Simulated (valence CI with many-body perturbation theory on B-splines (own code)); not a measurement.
**E1 line list for Ds79+**

Level of theory: relativistic CI+MBPT: three valence electrons over a frozen Dirac-Fock core [Ar] 3d10, a basis of 11 s, 11 p, 9 d, 7 f, 5 g, 2 h, 1 i functions for each j, with the one-electron correlation potential Σ1 (screened to all orders), the two-electron term Σ2, the three-electron term Σ3, Breit, model QED; selected single and double excitations, second order for the rest (own B-spline code, finite nucleus).

The last digits are not significant, and no measured levels were compared; by estimate large intervals hold to a few tenths of a per cent, small ones and those within an open d or f shell to about a per cent.

Lines 1 to 50 of 280 in falling wavelength, among levels below 2610.1 eV, chosen from the strongest by gf and those to the six lowest levels. Wavelengths and rates use the calculated energies. Electric multipoles are in the length gauge, E1 and E2 with the static RPA response of the core. Weak lines are less certain than strong ones. Lines between different terms over intervals too small for the method are left out, as are lines whose strength nearly cancels. The highest levels of a list are the least certain.

Levels are named by their leading jj configuration (3d3/2^4 stands for four electrons in 3d with j = 3/2), which in mixed levels can hold well under half, so a name can repeat and another be missing. Letters in brackets count levels of one name in rising energy.

| λ vac (nm) | Upper | Lower | A (s⁻¹) | log gf | Branch % |
| --- | --- | --- | --- | --- | --- |
| 7.060 | (4p1/2 4p3/2 4d3/2) J=7/2 | (4s 4p3/2 4d3/2) J=5/2 [b] | 2.32e+10 | -0.86 | 0.1 |
| 6.925 | (4s 4p1/2 4p3/2) J=3/2 [a] | (4s^2 4p3/2) J=3/2 | 8.01e+09 | -1.64 | 2.4 |
| 6.922 | (4s 4p1/2 4d3/2) J=5/2 | (4s^2 4d3/2) J=3/2 | 4.11e+10 | -0.75 | 30.5 |
| 6.678 | (4p1/2 4p3/2 4d5/2) J=9/2 | (4s 4p3/2 4d5/2) J=7/2 [b] | 2.11e+10 | -0.85 | 0.2 |
| 6.521 | (4p1/2 4p3/2 4d5/2) J=7/2 [b] | (4s 4p3/2 4d5/2) J=5/2 [b] | 4.08e+10 | -0.68 | 0.3 |
| 6.507 | (4p1/2^2 4d3/2) J=3/2 | (4s 4p1/2 4d3/2) J=3/2 [b] | 3.79e+10 | -1.02 | 9.2 |
| 6.506 | (4p1/2 4p3/2^2) J=5/2 | (4s 4p3/2^2) J=3/2 | 3.56e+10 | -0.87 | 0.1 |
| 6.461 | (4s 4p1/2 4f5/2) J=7/2 | (4s^2 4f5/2) J=5/2 | 6.18e+10 | -0.51 | 4.4 |
| 6.402 | (4s 4p1/2 4d5/2) J=7/2 | (4s^2 4d5/2) J=5/2 | 5.64e+10 | -0.56 | 3.1 |
| 6.362 | (4s 4p1/2 4p3/2) J=5/2 | (4s^2 4p3/2) J=3/2 | 5.08e+10 | -0.73 | 98.3 |
| 6.349 | (4s 4p1/2 4f7/2) J=9/2 | (4s^2 4f7/2) J=7/2 | 7.65e+10 | -0.33 | 12.2 |
| 6.341 | (4p1/2^2 4d3/2) J=3/2 | (4s 4p1/2 4d3/2) J=1/2 | 3.57e+10 | -1.07 | 8.7 |
| 6.261 | (4p1/2 4p3/2 4d3/2) J=5/2 [a] | (4s 4p3/2 4d3/2) J=5/2 [a] | 3.66e+10 | -0.89 | 0.2 |
| 6.228 | (4p1/2 4p3/2 4d5/2) J=9/2 | (4s 4p3/2 4d5/2) J=7/2 [a] | 2.45e+10 | -0.85 | 0.2 |
| 6.217 | (4p1/2 4p3/2 4d3/2) J=5/2 [a] | (4s 4p3/2 4d3/2) J=3/2 [a] | 2.50e+10 | -1.06 | 0.2 |
| 6.214 | (4s 4p1/2 4f7/2) J=7/2 [b] | (4s^2 4f7/2) J=7/2 | 5.84e+10 | -0.57 | 8.0 |
| 6.213 | (4p1/2 4p3/2 4d3/2) J=5/2 [b] | (4s 4p3/2 4d3/2) J=5/2 [b] | 2.58e+10 | -1.05 | 0.1 |
| 6.204 | (4s 4p1/2 4f5/2) J=5/2 [b] | (4s^2 4f5/2) J=5/2 | 5.72e+10 | -0.70 | 3.9 |
| 6.183 | (4s 4p1/2 4f5/2) J=3/2 | (4s^2 4f5/2) J=5/2 | 7.16e+10 | -0.78 | 4.0 |
| 6.140 | (4s 4p1/2 4d3/2) J=1/2 | (4s^2 4d3/2) J=3/2 | 7.24e+10 | -1.09 | 0.2 |
| 6.138 | (4p1/2 4p3/2 4d5/2) J=3/2 [b] | (4s 4p3/2 4d5/2) J=3/2 [b] | 4.54e+10 | -0.99 | 0.2 |
| 6.131 | (4p1/2 4p3/2 4d5/2) J=1/2 | (4s 4p3/2 4d5/2) J=3/2 [b] | 7.38e+10 | -1.08 | 0.5 |
| 6.128 | (4s 4p1/2 4f7/2) J=5/2 | (4s^2 4f7/2) J=7/2 | 7.22e+10 | -0.61 | 7.7 |
| 6.107 | (4p1/2 4p3/2 4d3/2) J=7/2 | (4s 4p3/2 4d3/2) J=7/2 | 4.66e+10 | -0.68 | 0.2 |
| 6.089 | (4s 4p1/2 4d5/2) J=5/2 [b] | (4s^2 4d5/2) J=5/2 | 5.75e+10 | -0.72 | 2.9 |
| 6.086 | (4p1/2 4p3/2 4d3/2) J=3/2 [a] | (4s 4p3/2 4d3/2) J=3/2 [a] | 4.21e+10 | -1.03 | 0.2 |
| 6.072 | (4p1/2^2 4p3/2) J=3/2 | (4s 4p1/2 4p3/2) J=3/2 [b] | 5.45e+10 | -0.92 | 0.5 |
| 6.059 | (4p1/2 4p3/2 4d5/2) J=5/2 [a] | (4s 4p3/2 4d5/2) J=3/2 [a] | 5.11e+10 | -0.77 | 0.3 |
| 6.045 | (4s 4p1/2^2) J=1/2 | (4s^2 4p1/2) J=1/2 | 1.18e+11 | -0.89 | 100.0 |
| 6.017 | (4s 4p1/2 4d5/2) J=3/2 | (4s^2 4d5/2) J=5/2 | 7.43e+10 | -0.79 | 2.4 |
| 6.004 | (4p1/2^2 4d5/2) J=5/2 | (4s 4p1/2 4d5/2) J=3/2 | 5.67e+10 | -0.74 | 2.8 |
| 5.993 | (4s 4p1/2 4d3/2) J=3/2 [b] | (4s^2 4d3/2) J=3/2 | 5.12e+10 | -0.96 | 0.1 |
| 5.946 | (4p1/2 4p3/2 4d5/2) J=3/2 [b] | (4s 4p3/2 4d5/2) J=1/2 | 5.42e+10 | -0.94 | 0.3 |
| 5.938 | (4p1/2^2 4f5/2) J=5/2 | (4s 4p1/2 4f5/2) J=3/2 | 7.15e+10 | -0.64 | 3.9 |
| 5.933 | (4p1/2^2 4d5/2) J=5/2 | (4s 4p1/2 4d5/2) J=5/2 [b] | 7.18e+10 | -0.64 | 3.6 |
| 5.931 | (4p1/2 4p3/2 4d5/2) J=5/2 [b] | (4s 4p3/2 4d5/2) J=7/2 [b] | 3.98e+10 | -0.90 | 0.2 |
| 5.919 | (4p1/2^2 4f5/2) J=5/2 | (4s 4p1/2 4f5/2) J=5/2 [b] | 8.42e+10 | -0.58 | 4.6 |
| 5.905 | (4p1/2 4p3/2^2) J=1/2 | (4s 4p3/2^2) J=1/2 | 1.15e+11 | -0.92 | 0.4 |
| 5.905 | (4p1/2 4p3/2 4d5/2) J=7/2 [b] | (4s 4p3/2 4d5/2) J=7/2 [b] | 1.92e+10 | -1.10 | 0.1 |
| 5.883 | (4p1/2^2 4f7/2) J=7/2 | (4s 4p1/2 4f7/2) J=5/2 | 1.01e+11 | -0.38 | 11.2 |
| 5.807 | (4p1/2 4p3/2 4d5/2) J=3/2 [a] | (4s 4p3/2 4d5/2) J=5/2 [a] | 1.03e+11 | -0.68 | 0.6 |
| 5.806 | (4p1/2^2 4f7/2) J=7/2 | (4s 4p1/2 4f7/2) J=7/2 [b] | 9.84e+10 | -0.40 | 10.9 |
| 5.793 | (4s 4p1/2 4p3/2) J=3/2 [b] | (4s^2 4p3/2) J=3/2 | 7.78e+10 | -0.81 | 0.5 |
| 5.747 | (4p1/2 4p3/2 4d5/2) J=5/2 [a] | (4s 4p3/2 4d5/2) J=5/2 [a] | 6.04e+10 | -0.75 | 0.3 |
| 5.709 | (4s 4p1/2 4p3/2) J=1/2 | (4s^2 4p3/2) J=3/2 | 8.42e+10 | -1.08 | 0.3 |
| 5.703 | (4p1/2^2 4f5/2) J=5/2 | (4s 4p1/2 4f5/2) J=7/2 | 1.51e+11 | -0.35 | 8.2 |
| 5.693 | (4p1/2^2 4f7/2) J=7/2 | (4s 4p1/2 4f7/2) J=9/2 | 1.44e+11 | -0.25 | 15.9 |
| 5.679 | (4p1/2^2 4d3/2) J=3/2 | (4s 4p1/2 4d3/2) J=5/2 | 1.62e+11 | -0.50 | 39.6 |
| 5.664 | (4p1/2^2 4d5/2) J=5/2 | (4s 4p1/2 4d5/2) J=7/2 | 1.47e+11 | -0.37 | 7.3 |
| 5.597 | (4p1/2 4p3/2 4d5/2) J=7/2 [a] | (4s 4p3/2 4d5/2) J=9/2 | 1.18e+11 | -0.36 | 0.6 |

Time and hardware: the run behind this took 2 min of wall time on one thread of Arm Neoverse V1. The host was shared with other jobs.
